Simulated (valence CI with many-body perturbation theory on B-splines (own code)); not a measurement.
## Forbidden lines of Cm⁸⁸⁺

Computed by valence CI with perturbative core correlation (CI+MBPT): six valence electrons over a frozen Dirac-Fock core [He], radial functions for each j: 9 s, 9 p, 8 d, 6 f, 3 g, 1 h, with the one-electron correlation potential Σ1 (screened to all orders), the two-electron term Σ2, the three-electron term Σ3, Breit, model QED; selected single and double excitations, second order for the rest, scaled by the run's own slope (own B-spline code, finite nucleus).

The last digits are not significant, and no measured levels were compared; by estimate large intervals hold to a few tenths of a per cent, small ones and those within an open d or f shell to about a per cent. Among the levels kept, up to 1800 cm⁻¹ of a level comes from second order outside the variational space, and about a tenth of that is noise between levels of different J, which matters for small intervals.

Lines 1 to 49 of 49 in falling wavelength, among levels below 163890 × 10³ cm⁻¹, chosen from the decays that carry over 1 % of a level's rate. Wavelengths and rates use the calculated energies. Electric multipoles are in the length gauge with retardation, E1 and E2 with the static RPA response of the core. M1 uses the relativistic operator with retardation. Weak lines are less certain than strong ones. Lines between different terms over intervals too small for the method are left out, as are lines whose strength nearly cancels. The highest levels of a list are the least certain.

Levels are named by their leading jj configuration (3d3/2^4 stands for four electrons in 3d with j = 3/2), which in mixed levels can hold well under half, so a name can repeat and another be missing. Letters in brackets count levels of one name in rising energy.

| λ vac (Å) | Upper | Lower | Type | A (s⁻¹) | Branch % |
| --- | --- | --- | --- | --- | --- |
| 135.5 | (2s^2 2p1/2^2 2p3/2^2) J=0 | (2s^2 2p1/2^2 2p3/2^2) J=2 | E2 | 2.07e+02 | 100.0 |
| 2.589 | (2s^2 2p1/2 2p3/2^3) J=1 | (2s^2 2p1/2^2 2p3/2^2) J=0 | M1 | 3.13e+11 | 27.3 |
| 2.580 | (2s^2 2p1/2 2p3/2^3) J=2 | (2s^2 2p1/2^2 2p3/2^2) J=0 | E2 | 5.23e+09 | 1.0 |
| 2.551 | (2s^2 2p1/2 2p3/2^2 3p1/2) J=1 [a] | (2s^2 2p1/2^2 2p3/2 3p1/2) J=1 | M1 | 8.14e+11 | 16.8 |
| 2.550 | (2s^2 2p1/2 2p3/2^2 3p1/2) J=1 [a] | (2s^2 2p1/2^2 2p3/2 3p1/2) J=2 | M1 | 1.63e+11 | 3.4 |
| 2.547 | (2s^2 2p1/2 2p3/2^2 3p1/2) J=2 [a] | (2s^2 2p1/2^2 2p3/2 3p1/2) J=2 | M1 | 7.37e+11 | 10.2 |
| 2.540 | (2s^2 2p1/2 2p3/2^3) J=1 | (2s^2 2p1/2^2 2p3/2^2) J=2 | M1 | 8.20e+11 | 71.5 |
| 2.540 | (2s^2 2p1/2 2p3/2^3) J=1 | (2s^2 2p1/2^2 2p3/2^2) J=2 | E2 | 1.43e+10 | 1.2 |
| 2.540 | (2s^2 2p1/2 2p3/2^2 3p1/2) J=3 | (2s^2 2p1/2^2 2p3/2 3p1/2) J=2 | M1 | 1.61e+11 | 1.7 |
| 2.532 | (2s^2 2p1/2 2p3/2^3) J=2 | (2s^2 2p1/2^2 2p3/2^2) J=2 | M1 | 4.88e+11 | 95.1 |
| 2.532 | (2s^2 2p1/2 2p3/2^3) J=2 | (2s^2 2p1/2^2 2p3/2^2) J=2 | E2 | 1.99e+10 | 3.9 |
| 2.510 | (2s^2 2p3/2^4) J=0 | (2s^2 2p1/2 2p3/2^3) J=2 | E2 | 5.99e+10 | 1.8 |
| 2.503 | (2s^2 2p1/2 2p3/2^2 3p1/2) J=2 [b] | (2s^2 2p1/2^2 2p3/2 3p1/2) J=1 | M1 | 2.44e+11 | 2.0 |
| 2.503 | (2s^2 2p1/2 2p3/2^2 3p1/2) J=2 [b] | (2s^2 2p1/2^2 2p3/2 3p1/2) J=2 | M1 | 1.63e+11 | 1.3 |
| 2.501 | (2s^2 2p3/2^4) J=0 | (2s^2 2p1/2 2p3/2^3) J=1 | M1 | 2.01e+12 | 59.7 |
| 2.497 | (2s^2 2p1/2 2p3/2^2 3p1/2) J=1 [b] | (2s^2 2p1/2^2 2p3/2 3p1/2) J=1 | M1 | 8.47e+10 | 1.1 |
| 2.497 | (2s^2 2p1/2 2p3/2^2 3p1/2) J=1 [b] | (2s^2 2p1/2^2 2p3/2 3p1/2) J=2 | M1 | 4.24e+11 | 5.4 |
| 2.458 | (2s^2 2p1/2 2p3/2^2 3p1/2) J=0 | (2s^2 2p1/2^2 2p3/2 3p1/2) J=1 | M1 | 5.17e+11 | 4.2 |
| 0.8555 | (2s^2 2p1/2^2 2p3/2 3p1/2) J=2 | (2s^2 2p1/2^2 2p3/2^2) J=0 | E2 | 2.39e+12 | 20.7 |
| 0.8555 | (2s^2 2p1/2^2 2p3/2 3p1/2) J=1 | (2s^2 2p1/2^2 2p3/2^2) J=0 | M1 | 2.92e+11 | 4.0 |
| 0.8522 | (2s^2 2p1/2 2p3/2^2 3p1/2) J=1 [a] | (2s^2 2p1/2 2p3/2^3) J=2 | E2 | 1.24e+12 | 25.6 |
| 0.8522 | (2s^2 2p1/2 2p3/2^2 3p1/2) J=1 [a] | (2s^2 2p1/2 2p3/2^3) J=2 | M1 | 1.50e+11 | 3.1 |
| 0.8518 | (2s^2 2p1/2 2p3/2^2 3p1/2) J=2 [a] | (2s^2 2p1/2 2p3/2^3) J=2 | M1 | 5.15e+11 | 7.1 |
| 0.8512 | (2s^2 2p1/2 2p3/2^2 3p1/2) J=1 [a] | (2s^2 2p1/2 2p3/2^3) J=1 | E2 | 1.24e+12 | 25.7 |
| 0.8512 | (2s^2 2p1/2 2p3/2^2 3p1/2) J=1 [a] | (2s^2 2p1/2 2p3/2^3) J=1 | M1 | 7.54e+11 | 15.6 |
| 0.8511 | (2s^2 2p1/2 2p3/2^2 3p1/2) J=3 | (2s^2 2p1/2 2p3/2^3) J=2 | E2 | 7.38e+12 | 79.9 |
| 0.8511 | (2s^2 2p1/2 2p3/2^2 3p1/2) J=3 | (2s^2 2p1/2 2p3/2^3) J=2 | M1 | 1.51e+11 | 1.6 |
| 0.8509 | (2s^2 2p1/2 2p3/2^2 3p1/2) J=2 [a] | (2s^2 2p1/2 2p3/2^3) J=1 | E2 | 5.58e+12 | 76.8 |
| 0.8501 | (2s^2 2p1/2^2 2p3/2 3p1/2) J=2 | (2s^2 2p1/2^2 2p3/2^2) J=2 | E2 | 8.66e+12 | 74.9 |
| 0.8501 | (2s^2 2p1/2^2 2p3/2 3p1/2) J=2 | (2s^2 2p1/2^2 2p3/2^2) J=2 | M1 | 4.49e+11 | 3.9 |
| 0.8501 | (2s^2 2p1/2 2p3/2^2 3p1/2) J=3 | (2s^2 2p1/2 2p3/2^3) J=1 | E2 | 1.23e+12 | 13.3 |
| 0.8501 | (2s^2 2p1/2^2 2p3/2 3p1/2) J=1 | (2s^2 2p1/2^2 2p3/2^2) J=2 | E2 | 6.24e+12 | 84.7 |
| 0.8501 | (2s^2 2p1/2^2 2p3/2 3p1/2) J=1 | (2s^2 2p1/2^2 2p3/2^2) J=2 | M1 | 7.48e+11 | 10.2 |
| 0.8468 | (2s^2 2p1/2 2p3/2^2 3p1/2) J=2 [b] | (2s^2 2p1/2 2p3/2^3) J=2 | E2 | 4.27e+12 | 34.4 |
| 0.8468 | (2s^2 2p1/2 2p3/2^2 3p1/2) J=2 [b] | (2s^2 2p1/2 2p3/2^3) J=2 | M1 | 3.06e+11 | 2.5 |
| 0.8461 | (2s^2 2p1/2 2p3/2^2 3p1/2) J=1 [b] | (2s^2 2p1/2 2p3/2^3) J=2 | E2 | 3.19e+12 | 40.8 |
| 0.8461 | (2s^2 2p1/2 2p3/2^2 3p1/2) J=1 [b] | (2s^2 2p1/2 2p3/2^3) J=2 | M1 | 3.86e+11 | 4.9 |
| 0.8459 | (2s 2p1/2^2 2p3/2^2 3p1/2) J=0 | (2s 2p1/2^2 2p3/2^3) J=2 | E2 | 6.37e+12 | 3.9 |
| 0.8459 | (2s^2 2p1/2 2p3/2^2 3p1/2) J=2 [b] | (2s^2 2p1/2 2p3/2^3) J=1 | E2 | 1.20e+12 | 9.6 |
| 0.8459 | (2s^2 2p1/2 2p3/2^2 3p1/2) J=2 [b] | (2s^2 2p1/2 2p3/2^3) J=1 | M1 | 2.16e+11 | 1.7 |
| 0.8452 | (2s^2 2p1/2 2p3/2^2 3p1/2) J=1 [b] | (2s^2 2p1/2 2p3/2^3) J=1 | E2 | 3.20e+12 | 40.9 |
| 0.8416 | (2s^2 2p1/2 2p3/2^2 3p1/2) J=0 | (2s^2 2p1/2 2p3/2^3) J=2 | E2 | 6.40e+12 | 52.1 |
| 0.8406 | (2s^2 2p1/2 2p3/2^2 3p1/2) J=0 | (2s^2 2p1/2 2p3/2^3) J=1 | M1 | 4.49e+11 | 3.7 |
| 0.7777 | (2s^2 2p1/2^2 2p3/2 3p3/2) J=2 | (2s^2 2p1/2^2 2p3/2^2) J=0 | E2 | 2.64e+12 | 9.5 |
| 0.7753 | (2s^2 2p1/2^2 2p3/2 3p3/2) J=3 | (2s^2 2p1/2^2 2p3/2^2) J=2 | E2 | 5.24e+12 | 18.5 |
| 0.7752 | (2s^2 2p1/2^2 2p3/2 3p3/2) J=1 | (2s^2 2p1/2^2 2p3/2^2) J=2 | E2 | 5.25e+12 | 18.6 |
| 0.7713 | (2s^2 2p1/2^2 2p3/2 3p3/2) J=0 | (2s^2 2p1/2^2 2p3/2^2) J=2 | E2 | 1.33e+13 | 33.1 |
| 0.7526 | (2s^2 2p1/2^2 2p3/2 3d5/2) J=4 | (2s^2 2p1/2^2 2p3/2^2) J=2 | M2 | 6.07e+11 | 49.3 |
| 0.7526 | (2s^2 2p1/2^2 2p3/2 3d5/2) J=4 | (2s^2 2p1/2^2 2p3/2^2) J=2 | E3 | 4.63e+10 | 3.8 |

The calculation behind this took 5.5 min on one thread of Intel Xeon at 2.3 GHz. The host was shared, so the time is rough.
